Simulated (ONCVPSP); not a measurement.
Building the ONCV potential for Am (LDA (Perdew-Wang 92), scalar-relativistic).

The input file (ONCVPSP 4.0.1):

```
# ATOM AND REFERENCE CONFIGURATION
# atsym  z   nc   nv     iexc    psfile
  Am 95.00   13    3  -001012      upf
#
#   n    l    f
    1    0    2.00
    2    0    2.00
    2    1    6.00
    3    0    2.00
    3    1    6.00
    3    2   10.00
    4    0    2.00
    4    1    6.00
    4    2   10.00
    4    3   14.00
    5    0    2.00
    5    1    6.00
    5    2   10.00
    5    3    7.00
    6    0    2.00
    6    1    6.00
#
# PSEUDOPOTENTIAL AND OPTIMIZATION
# lmax
    3
#
#   l,   rc,      ep,       ncon, nbas, qcut
    0    2.00    0.00    4    8    6.30
    1    2.65    0.00    3    7    4.60
    2    2.55    0.03    4    8    3.20
    3    1.50    0.00    4    8   12.00
#
# LOCAL POTENTIAL
# lloc, lpopt,  rc(5),   dvloc0
    4    5    1.45   -1.00
#
# VANDERBILT-KLEINMAN-BYLANDER PROJECTORs
# l, nproj, debl
    0    2    3.10
    1    1    2.60
    2    1    0.90
    3    2    0.40
#
# MODEL CORE CHARGE
# icmod, fcfact, rcfact
    0    0.00    0.00
#
# LOG DERIVATIVE ANALYSIS
# epsh1, epsh2, depsh
   -4.00    5.00    0.02
#
# OUTPUT GRID
# rlmax, drl
    6.00    0.01
#
# TEST CONFIGURATIONS
# ncnf
    4
# nvcnf
#   n    l    f
    4
    5    3    7.00
    6    0    2.00
    6    1    6.00
    7    0    2.00
#
    4
    5    3    7.00
    6    0    2.00
    6    1    6.00
    7    0    1.00
#
    3
    5    3    6.00
    6    0    2.00
    6    1    6.00
#
    3
    5    3    8.00
    6    0    2.00
    6    1    6.00
#
```

Command:

```bash
oncvpsp.x < Am.dat > Am.out
```

The program printed (shortened: citation, most of the input echo, consistency checks and plot data are left out):

```
ONCVPSP  (Optimized Norm-Conservinng Vanderbilt PSeudopotential)
scalar-relativistic version 4.0.1

#   n    l    f        energy (Ha)
    1    0    2.00    -4.6150785E+03
    2    0    2.00    -8.7402981E+02
    2    1    6.00    -7.1725326E+02
    3    0    2.00    -2.2327690E+02
    3    1    6.00    -1.8013629E+02
    3    2   10.00    -1.4469937E+02
    4    0    2.00    -5.8263870E+01
    4    1    6.00    -4.4200692E+01
    4    2   10.00    -3.0745826E+01
    4    3   14.00    -1.6705907E+01
    5    0    2.00    -1.3483380E+01
    5    1    6.00    -9.0516349E+00
    5    2   10.00    -4.5858481E+00
    5    3    7.00    -5.9885266E-01
    6    0    2.00    -2.3825412E+00
    6    1    6.00    -1.3498667E+00

Reference configufation results
  iterations    27
  all-electron total energy (Ha)   -3.03747965D+04

Begin loop to  construct optimized pseudo wave functions
and semi-local pseudopoentials for all angular momenta

   Wellstate for l =  0  n =  8
     eigenvalue =   0.7175
     asymptotic potential =   1.2175
     half-point radius =  3.6342

Calculating optimized projector #   1

 for l=   0

    Fraction of norm inside rc  0.909954
    Optimizing pswf for qcut=   6.29 a_B^-1,  ecut=  19.81 Ha
    Residual kinetic energy error=  2.65D-06 Ha

    Energy error per electron        Cutoff
         Ha          eV             Ha
         0.01000     0.27211       11.26
         0.00100     0.02721       14.32
         0.00010     0.00272       16.60
         0.00001     0.00027       19.01

Calculating optimized projector #   2

 for l=   0

    Fraction of norm inside rc  0.079657
    Optimizing pswf for qcut=   6.29 a_B^-1,  ecut=  19.81 Ha
    Residual kinetic energy error=  7.67D-06 Ha

    Energy error per electron        Cutoff
         Ha          eV             Ha
         0.01000     0.27211       10.87
         0.00100     0.02721       14.54
         0.00010     0.00272       17.18
         0.00001     0.00027       20.12

Calculating optimized projector #   1

 for l=   1

    Fraction of norm inside rc  0.928787
    Optimizing pswf for qcut=   4.59 a_B^-1,  ecut=  10.55 Ha
    Residual kinetic energy error=  6.30D-07 Ha

    Energy error per electron        Cutoff
         Ha          eV             Ha
         0.01000     0.27211        4.16
         0.00100     0.02721        5.44
         0.00010     0.00272        6.47
         0.00001     0.00027        7.35

WARNING wellstate: moderately localized bound state found for n= 6 l=  2
WARNING scattering state with energy  0.05000000
WARNING will be used for the first projector

   Wellstate for l =  2  n =  7
     eigenvalue =   0.0500
     asymptotic potential =   0.5500
     half-point radius =  5.5520

Calculating optimized projector #   1

 for l=   2

    Fraction of norm inside rc  0.185023
    Optimizing pswf for qcut=   3.21 a_B^-1,  ecut=   5.14 Ha
    Residual kinetic energy error=  1.38D-03 Ha

    Energy error per electron        Cutoff
         Ha          eV             Ha
         0.01000     0.27211        3.86
         0.00100     0.02721        5.41
         0.00010     0.00272       11.14
         0.00001     0.00027       31.15

WARNING wellstate: negative energy specified for n= 6 l=  3
WARNING scattering state with energy  0.25000000
WARNING will be used for the first projector

   Wellstate for l =  3  n =  6
     eigenvalue =   0.2500
     asymptotic potential =   0.7500
     half-point radius =  4.1223

Calculating optimized projector #   1

 for l=   3

    Fraction of norm inside rc  0.695754
    Optimizing pswf for qcut=  12.01 a_B^-1,  ecut=  72.13 Ha
    Residual kinetic energy error=  3.25D-07 Ha

    Energy error per electron        Cutoff
         Ha          eV             Ha
         0.01000     0.27211       44.08
         0.00100     0.02721       52.76
         0.00010     0.00272       59.74
         0.00001     0.00027       65.07

Calculating optimized projector #   2

 for l=   3

    Fraction of norm inside rc  0.078413
    Optimizing pswf for qcut=  12.01 a_B^-1,  ecut=  72.13 Ha
    Residual kinetic energy error=  1.16D-07 Ha

    Energy error per electron        Cutoff
         Ha          eV             Ha
         0.01000     0.27211       37.33
         0.00100     0.02721       47.86
         0.00010     0.00272       56.28
         0.00001     0.00027       62.75

Construct Vanderbilt / Kleinmman-Bylander projectors

B matrix Hermiticity error, ll=   0
   1   2   -3.8769E-04

  Orthonormal projector coefficients  1.1200E+01  1.3774E+00

B matrix Hermiticity error, ll=   3
   1   2    1.3485E-04

  Orthonormal projector coefficients -6.8285E+00 -1.7317E+00

Pseudoatom total energy  -82.754734

Diagnostic tests using Vanderbilt-Kleinman-Bylander pseudopotentials
  1 or more projectors used as specified by nproj input data

   l    rcore       rmatch      e in        delta e   norm test  slope test

   0   2.0031293   2.0639487  -2.3825412  -0.0000203   1.0000224   1.0000126
   0   2.0031293   2.0639487   0.7174588   0.0000378   1.0002510   1.0002510

   1   2.6534694   2.7340345  -1.3498667   0.0000034   1.0000028   1.0000070

   2   2.5599188   2.6376435   0.0500000   0.0000002   1.0000004   1.0000004

   3   1.5031624   1.5488017  -0.5988527   0.0000021   1.0002019   1.0001776
   3   1.5031624   1.5488017   0.2500000  -0.0000149   1.0004132   1.0004132

 Testing for bound ghosts
   n   l    E NL Schr. Eq   E Basis Diag.   E Cutoff

   1   0       -2.382561       -2.382561     65.81

   2   1       -1.349863       -1.349847     22.22

   3   2       -0.494872       -0.494171     40.56

   4   3       -0.598851       -0.596102    172.01

 Testing for highly-localized positive-energy ghosts
       l    <radius>/rc     E Basis Diag.   E Cutoff

       0        0.179402       -2.188735     65.81  WARNING - GHOST(+)

       1        0.323333       -0.708427     22.22  WARNING - GHOST(+)

Test configuration 0

   n   l     f        eae           eps        diff
   1   0  2.0000-4615.07847315
   2   0  2.0000 -874.02980899
   2   1  6.0000 -717.25325919
   3   0  2.0000 -223.27690081
   3   1  6.0000 -180.13628831
   3   2 10.0000 -144.69937010
   4   0  2.0000  -58.26387050
   4   1  6.0000  -44.20069206
   4   2 10.0000  -30.74582642
   4   3 14.0000  -16.70590695
   5   0  2.0000  -13.48338045
   5   1  6.0000   -9.05163493
   5   2 10.0000   -4.58584808
   5   3  7.0000   -0.59885266   -0.59885055    2.11D-06
   6   0  2.0000   -2.38254119   -2.38256146   -2.03D-05
   6   1  6.0000   -1.34986667   -1.34986326    3.41D-06

    Total energies and differences
      AE_ref= -3.03747965D+04  AE_tst= -3.03747965D+04  dif=  0.00D+00
      PS_ref= -8.27547344D+01  PS_tst= -8.27547344D+01  dif= -6.96D-13
      PSP excitation error=  6.96D-13

Test configuration 1

   n   l     f        eae           eps        diff
   1   0  2.0000-4614.57610807
   2   0  2.0000 -873.53005961
   2   1  6.0000 -716.75343041
   3   0  2.0000 -222.77950156
   3   1  6.0000 -179.63889725
   3   2 10.0000 -144.20188972
   4   0  2.0000  -57.76609930
   4   1  6.0000  -43.70285977
   4   2 10.0000  -30.24801059
   4   3 14.0000  -16.20834745
   5   0  2.0000  -12.98543317
   5   1  6.0000   -8.55319186
   5   2 10.0000   -4.08630574
   5   3  7.0000   -0.09870784   -0.09811622    5.92D-04
   6   0  2.0000   -1.87694600   -1.87683205    1.14D-04
   6   1  6.0000   -0.84631552   -0.84674090   -4.25D-04
   7   0  2.0000   -0.14947894   -0.14951604   -3.71D-05

    Total energies and differences
      AE_ref= -3.03747965D+04  AE_tst= -3.03754865D+04  dif= -6.90D-01
      PS_ref= -8.27547344D+01  PS_tst= -8.34452159D+01  dif= -6.90D-01
      PSP excitation error=  5.54D-04

Test configuration 2

   n   l     f        eae           eps        diff
   1   0  2.0000-4614.80977242
   2   0  2.0000 -873.76267357
   2   1  6.0000 -716.98608010
   3   0  2.0000 -223.01115262
   3   1  6.0000 -179.87054601
   3   2 10.0000 -144.43357493
   4   0  2.0000  -57.99791792
   4   1  6.0000  -43.93470695
   4   2 10.0000  -30.47985302
   4   3 14.0000  -16.44008368
   5   0  2.0000  -13.21737774
   5   1  6.0000   -8.78536294
   5   2 10.0000   -4.31897567
   5   3  7.0000   -0.33204705   -0.33177768    2.69D-04
   6   0  2.0000   -2.11250886   -2.11248756    2.13D-05
   6   1  6.0000   -1.08163886   -1.08187552   -2.37D-04
   7   0  1.0000   -0.34291945   -0.34294084   -2.14D-05

    Total energies and differences
      AE_ref= -3.03747965D+04  AE_tst= -3.03752424D+04  dif= -4.46D-01
      PS_ref= -8.27547344D+01  PS_tst= -8.32009483D+01  dif= -4.46D-01
      PSP excitation error=  3.41D-04

Test configuration 3

   n   l     f        eae           eps        diff
   1   0  2.0000-4615.61658699
   2   0  2.0000 -874.57639953
   2   1  6.0000 -717.79932061
   3   0  2.0000 -223.83235652
   3   1  6.0000 -180.69171789
   3   2 10.0000 -145.25446205
   4   0  2.0000  -58.81744569
   4   1  6.0000  -44.75386994
   4   2 10.0000  -31.29895991
   4   3 14.0000  -17.26003343
   5   0  2.0000  -14.03346039
   5   1  6.0000   -9.59844408
   5   2 10.0000   -5.12529943
   5   3  6.0000   -1.09513086   -1.07642263    1.87D-02
   6   0  2.0000   -2.86997703   -2.85823497    1.17D-02
   6   1  6.0000   -1.79986219   -1.79650771    3.35D-03

    Total energies and differences
      AE_ref= -3.03747965D+04  AE_tst= -3.03739536D+04  dif=  8.43D-01
      PS_ref= -8.27547344D+01  PS_tst= -8.19211879D+01  dif=  8.34D-01
      PSP excitation error=  9.39D-03

Test configuration 4

   n   l     f        eae           eps        diff
   1   0  2.0000-4614.64274584
   2   0  2.0000 -873.58851271
   2   1  6.0000 -716.81230207
   3   0  2.0000 -222.82996866
   3   1  6.0000 -179.68934829
   3   2 10.0000 -144.25266114
   4   0  2.0000  -57.81724522
   4   1  6.0000  -43.75417461
   4   2 10.0000  -30.29926426
   4   3 14.0000  -16.25878850
   5   0  2.0000  -13.03690413
   5   1  6.0000   -8.60653847
   5   2 10.0000   -4.14436868
   5   3  8.0000   -0.18887752   -0.19193792   -3.06D-03
   6   0  2.0000   -1.97038838   -1.97119187   -8.03D-04
   6   1  6.0000   -0.96371671   -0.96162284    2.09D-03

    Total energies and differences
      AE_ref= -3.03747965D+04  AE_tst= -3.03751821D+04  dif= -3.86D-01
      PS_ref= -8.27547344D+01  PS_tst= -8.31417274D+01  dif= -3.87D-01
      PSP excitation error=  1.47D-03
```

Note: ghosts flagged at negative energy: s at -59.6 eV, p at -19.3 eV; no localised positive-energy state flagged. A true bound ghost makes a file unfit for plane-wave use.

The run took about 6.4 s on one core of a shared server CPU.
